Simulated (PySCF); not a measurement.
Isomers of C3H9As.

All values: PBE0/6-31G (PySCF) at PBE0-D3(BJ)/def2-SVP geometries, gas phase, one conformer each. The calculation is non-relativistic, for arsenic too.

Problem. Rank by HOMO energy, lowest first.
A. `[CH3:1][CH:2]([CH3:3])[AsH2:4]` with C1–C2–As4–H 44° and -49°
B. `[CH3:1][CH2:2][AsH:3][CH3:4]` with C1–C2–As3–C4 -168°
C. trimethyl arsine, `C[As](C)C`

Solution. A (-6.90 eV), B (-6.56 eV), C (-6.30 eV).

All values together:

```json
{"SMILES": "CC(C)[AsH2]", "μ (D)": "1.44", "HOMO (eV)": "-6.90", "LUMO (eV)": "0.80", "lowest IAO charge (e)": "-0.430 (C)", "highest IAO charge (e)": "+0.178 (As)", "lowest Hirshfeld charge (e)": "-0.104 (C)", "highest Hirshfeld charge (e)": "+0.091 (As)"}
{"SMILES": "CCC[AsH2]", "μ (D)": "1.41", "HOMO (eV)": "-6.89", "LUMO (eV)": "0.93", "lowest IAO charge (e)": "-0.431 (C)", "highest IAO charge (e)": "+0.178 (As)", "lowest Hirshfeld charge (e)": "-0.105 (C)", "highest Hirshfeld charge (e)": "+0.096 (As)"}
{"SMILES": "C[As](C)C", "μ (D)": "1.31", "HOMO (eV)": "-6.30", "LUMO (eV)": "1.61", "lowest IAO charge (e)": "-0.631 (C)", "highest IAO charge (e)": "+0.512 (As)", "lowest Hirshfeld charge (e)": "-0.166 (C)", "highest Hirshfeld charge (e)": "+0.156 (As)"}
{"SMILES": "CC[AsH]C", "μ (D)": "1.40", "HOMO (eV)": "-6.56", "LUMO (eV)": "1.13", "lowest IAO charge (e)": "-0.625 (C)", "highest IAO charge (e)": "+0.341 (As)", "lowest Hirshfeld charge (e)": "-0.161 (C)", "highest Hirshfeld charge (e)": "+0.120 (As)"}
```

Conformers: `[CH3:1][CH:2]([CH3:3])[AsH2:4]` with C1–C2–As4–H 44° and -49°; `[CH3:1][CH2:2][CH2:3][AsH2:4]` with C1–C2–C3–As4 64°, C2–C3–As4–H 162° and 69°; `[CH3:1][CH2:2][AsH:3][CH3:4]` with C1–C2–As3–C4 -168°.

Time and hardware: 4 timed runs behind this (PBE0/6-31G NMR shielding; inputs of 13 atoms) took 5.7 to 12 s of wall time each, on one thread of various Arm Neoverse processors. The hosts were shared with other jobs, which can slow a run.
